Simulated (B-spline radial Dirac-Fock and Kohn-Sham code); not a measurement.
**Electron momentum distribution of Md: Compton profiles**

System: the Md atom in the configuration 1s2 2s2 2p6 3s2 3p6 3d10 4s2 4p6 4d10 4f14 5s2 5p6 5d10 5f13 6s2 6p6 7s1 7p1 (an excited configuration).

Input of the calculation (task.json; shells as n, l, electrons):

```json
{"items": [{
  "Z": 101,
  "q": 0,
  "cfg": [[1, 0, 2], [2, 0, 2], [2, 1, 6], [3, 0, 2], [3, 1, 6], [3, 2, 10], [4, 0, 2], [4, 1, 6], [4, 2, 10], [4, 3, 14], [5, 0, 2], [5, 1, 6], [5, 2, 10], [5, 3, 13], [6, 0, 2], [6, 1, 6], [7, 0, 1], [7, 1, 1]],
  "A": 258,
  "rrms": 5.8921,
  "do": ["scatter"],
  "s": [0.0, 0.09, 0.11, 0.13, 0.16, 0.19, 0.23, 0.28, 0.34, 0.4, 0.49, 0.59, 0.71, 0.85, 1.03, 1.24, 1.5, 1.81, 2.18, 2.63, 3.17, 3.82, 4.61],
  "pz": [0, 0.1, 0.14, 0.2, 0.27, 0.38, 0.53, 0.75, 1.0, 1.5, 2.0, 2.8, 4.0, 5.6, 7.8, 11.0, 15.0, 21.0, 30.0, 41.0, 58.0],
  "hv_scatter": [1000, 2000, 5000, 10000, 30000, 100000, 200000, 1000000]
}]}
```

Run with: `python xray_run.py task.json out`

The computed values come from a B-spline atomic structure program: the impulse approximation on relativistic Hartree-Fock (Dirac-Fock) wave functions, averaged over the configuration. pz is in atomic units of momentum; subshell profiles are per electron, for a selection of subshells; open shells are spread over both j values by their weights.

| pz | J total | J 4p3/2 | J 4f5/2 | J 7p1/2 | J 7p3/2 |
| --- | --- | --- | --- | --- | --- |
| 0 | 13.12 | 0.0693 | 0.0397 | 1.43 | 1.65 |
| 0.1 | 12.88 | 0.0693 | 0.0397 | 1.41 | 1.61 |
| 0.14 | 12.62 | 0.0693 | 0.0397 | 1.36 | 1.52 |
| 0.2 | 12.09 | 0.0693 | 0.0397 | 1.20 | 1.27 |
| 0.27 | 11.36 | 0.0693 | 0.0397 | 0.935 | 0.877 |
| 0.38 | 10.37 | 0.0693 | 0.0397 | 0.498 | 0.365 |
| 0.53 | 9.600 | 0.0693 | 0.0397 | 0.151 | 0.0755 |
| 0.75 | 8.973 | 0.0693 | 0.0397 | 0.0215 | 0.0156 |
| 1 | 8.270 | 0.0692 | 0.0397 | 0.0105 | 0.0142 |
| 1.5 | 6.949 | 0.0689 | 0.0397 | 0.00726 | 0.00539 |
| 2 | 6.057 | 0.0681 | 0.0397 | 0.00258 | 0.00127 |
| 2.8 | 4.954 | 0.0653 | 0.0397 | 0.000536 | 0.000527 |
| 4 | 3.455 | 0.0567 | 0.0395 | 0.000425 | 0.000345 |
| 5.6 | 2.312 | 0.0392 | 0.0383 | 0.000140 | 7.47e-05 |
| 7.8 | 1.663 | 0.0173 | 0.0335 | 4.89e-05 | 5.06e-05 |
| 11 | 1.062 | 0.00590 | 0.0222 | 2.87e-05 | 1.60e-05 |
| 15 | 0.6257 | 0.00520 | 0.0103 | 6.12e-06 | 5.77e-06 |
| 21 | 0.3273 | 0.00230 | 0.00269 | 4.60e-06 | 3.44e-06 |
| 30 | 0.1487 | 0.000423 | 0.000352 | 1.03e-06 | < 1e-6 |
| 41 | 0.06853 | 0.000356 | 3.71e-05 | < 1e-6 | < 1e-6 |
| 58 | 0.02689 | 0.000170 | 2.03e-06 | < 1e-6 | < 1e-6 |

J(0) = 13.12. The 7s1/2 subshell gives the largest part, 13 %.

Mean momentum ⟨p⟩ by subshell (a.u.): 1s1/2 135, 2s1/2 47.9, 2p1/2 61.5, 2p3/2 46.2, 3s1/2 23.2, 3p1/2 27.6, 3p3/2 23.0, 3d3/2 27.6, 3d5/2 26.4, 4s1/2 12.5, 4p1/2 14.1, 4p3/2 12.2, 4d3/2 13.8, 4d5/2 13.3, 4f5/2 14.8, 4f7/2 14.5, 5s1/2 6.48, 5p1/2 6.99, 5p3/2 6.09, 5d3/2 6.26, 5d5/2 6.01, 5f5/2 4.96, 5f7/2 4.78, 6s1/2 2.67, 6p1/2 2.71, 6p3/2 2.13, 7s1/2 0.619, 7p1/2 0.487, 7p3/2 0.420.
